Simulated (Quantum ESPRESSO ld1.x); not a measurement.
Results of a calculation; reference values are marked as such.
Problem. The mean radii <r> (bohr) of the occupied orbitals of an atom or ion are listed with their occupations. Level of theory: Dirac Kohn-Sham, PBE, spin-unpolarised, spherical densities, point nucleus (ld1.x of Quantum ESPRESSO 7.5).

orbital  occ.      <r>
1s1/2       2  0.01278
2s1/2       2  0.05281
2p1/2       2  0.04253
2p3/2       4  0.05334
3s1/2       2   0.1378
3p1/2       2   0.1292
3p3/2       4   0.1486
3d3/2       4   0.1278
3d5/2       6   0.1334
4s1/2       2   0.2984
4p1/2       2   0.2961
4p3/2       4   0.3337
4d3/2       4   0.3287
4d5/2       6   0.3397
4f5/2       6   0.3250
4f7/2       8   0.3303
5s1/2       2   0.6134
5p1/2       2   0.6349
5p3/2       4   0.7142
5d3/2       4   0.7879
5d5/2       6   0.8150
6s1/2       2    1.325
6p1/2       2    1.457
6p3/2       4    1.665
5f5/2       6    1.141

Name the element and its charge. Open shells, if any, fill j = l - 1/2 first.

Solution. Z = 96, curium, charge +4: Cm4+ in [Rn] 5f6. The 1s radius gives Z: for a bare nucleus <r> = (2 gamma + 1)/(2Z) with gamma = sqrt(1 - (Z/c)^2), 0.01264 bohr for Z = 96, and screening makes it slightly larger (0.01278 here). The occupations add up to 92, and the charge is Z minus that.

The calculation behind this took 2.5 s on one thread (processor not recorded).
